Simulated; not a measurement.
The promethium ion Pm2+, configuration [Xe] 4f5.

Method: Dirac Kohn-Sham, PBE, spin-unpolarised, spherical densities, finite nucleus; open shells are shared between the two j in proportion to 2j + 1; Fermi nuclear charge, rms radius 4.962 fm; computed with a radial shooting solver on a logarithmic mesh with Libxc functionals.

Energy parts (hartree):
part                       energy
total                 -10025.9141
kinetic                10840.0188
electron-nucleus      -24501.4965
Hartree                 3864.9527
exchange-correlation    -229.3890

Orbitals (lengths in bohr, moments of r in powers of bohr; <r^-3> diverges for s and p1/2; r(90%) holds 90 % of the orbital's charge):
orbital     occ.  eigenvalue (hartree)  <r^-3>      <r>      <r^2>  r(90%)  small-component weight
1s1/2          2             -1653.266       -  0.02318  0.0007317  0.0419                5.13e-02
2s1/2          2             -269.0840       -  0.09846    0.01150   0.153                1.12e-02
2p1/2          2             -254.8539       -  0.08245   0.008390   0.136                1.13e-02
2p3/2          4             -234.2659    8410  0.08896   0.009637   0.144                1.05e-02
3s1/2          2             -59.05024       -   0.2601    0.07745   0.382                3.50e-03
3p1/2          2             -52.94701       -   0.2498    0.07254   0.375                3.45e-03
3p3/2          4             -48.80694    1742   0.2624    0.07982   0.393                3.24e-03
3d3/2          4             -38.19734   289.4   0.2339    0.06447   0.366                3.12e-03
3d5/2          6             -37.30013   260.3   0.2378    0.06652   0.371                3.06e-03
4s1/2          2             -12.12371       -   0.5929     0.3969   0.852                1.10e-03
4p1/2          2              -9.80142       -   0.6082     0.4210   0.885                1.02e-03
4p3/2          4              -8.89834   380.9   0.6367     0.4612   0.926                9.53e-04
4d3/2          4              -5.07896   52.97   0.6826     0.5411    1.03                7.96e-04
4d5/2          6              -4.91849   47.07   0.6928     0.5573    1.04                7.77e-04
4f5/2    2.14286              -0.56763   5.659    1.027      1.427    1.81                4.08e-04
4f7/2    2.85714              -0.55020   5.459    1.043      1.478    1.84                4.00e-04
5s1/2          2              -2.02011       -    1.439      2.329    2.07                2.30e-04
5p1/2          2              -1.39907       -    1.619      2.971    2.37                1.81e-04
5p3/2          4              -1.27771   50.58    1.708      3.306    2.50                1.64e-04

The highest occupied level is 4f7/2 at -14.972 eV. For comparison, the ionisation energy in NIST's Atomic Spectra Database is 22.4 eV (semi-empirical). In exact Kohn-Sham theory the highest level is minus the ionisation energy, but local and semilocal functionals leave it too shallow, through self-interaction and a potential that decays too fast; potentials with the right tail come closer. The electron density at the nucleus is 4.927e+05 e/bohr^3.

Beside tabulated values, note that spin-unpolarised runs miss the spin-polarisation part of the exchange energy of open shells.

The run behind this took 0.16 s of wall time on one thread (processor not recorded).
